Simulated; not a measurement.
All-electron atom: Es V in [Rn] 5f9.

All-electron calculation, scalar-relativistic Kohn-Sham, PBE, spin-polarised, spherical densities, finite nucleus; open shells are filled with parallel spins first (spin-orbit coupling, left out, can overturn this in heavy ions); Fermi nuclear charge, rms radius 5.85 fm (estimated from 0.836 A^(1/3) + 0.57 fm). Program: a radial shooting solver on a logarithmic mesh with Libxc functionals.

Energy parts (eV):
part                       energy
total                  -919512.30
kinetic                1117407.71
electron-nucleus      -2356475.02
Hartree                 334208.54
exchange-correlation    -14653.53

Orbitals (lengths in bohr, moments of r in powers of bohr; <r^-3> diverges for s and p1/2):
orbital,occ.,eigenvalue (eV),<r^-3>
1s up,1,-139035.1,-
1s down,1,-139035.1,-
2s up,1,-26796.24,-
2s down,1,-26796.21,-
2p up,3,-21651.23,65330
2p down,3,-21651.21,65330
3s up,1,-6957.480,-
3s down,1,-6956.735,-
3p up,3,-5552.919,16310
3p down,3,-5552.127,16320
3d up,5,-4467.749,1685
3d down,5,-4467.123,1686
4s up,1,-1881.095,-
4s down,1,-1880.627,-
4p up,3,-1423.525,4460
4p down,3,-1423.141,4459
4d up,5,-1010.233,426.1
4d down,5,-1009.800,426.0
4f up,7,-589.7640,98.03
4f down,7,-589.0599,98.01
5s up,1,-467.9069,-
5s down,1,-465.6679,-
5p up,3,-321.7801,1141
5p down,3,-318.9247,1149
5d up,5,-180.8712,91.80
5d down,5,-177.5715,92.45
5f up,7,-51.6586,11.89
5f down,2,-48.4544,11.71
6s up,1,-103.7242,-
6s down,1,-100.9398,-
6p up,3,-67.4073,198.5
6p down,3,-65.4397,190.6
6d up,0,-35.4990,10.03
6d down,0,-34.5352,9.384
7s up,0,-34.0244,-
7s down,0,-33.4722,-
7p up,0,-25.2193,41.93
7p down,0,-24.8348,40.94

The highest occupied level is 5f down at -48.454 eV. Spin moment in Bohr magnetons: 5. The electron density at the nucleus is 1.256e+07 e/bohr^3 (large components only).

The calculation behind this took 0.37 s of wall time on one thread (processor not recorded).
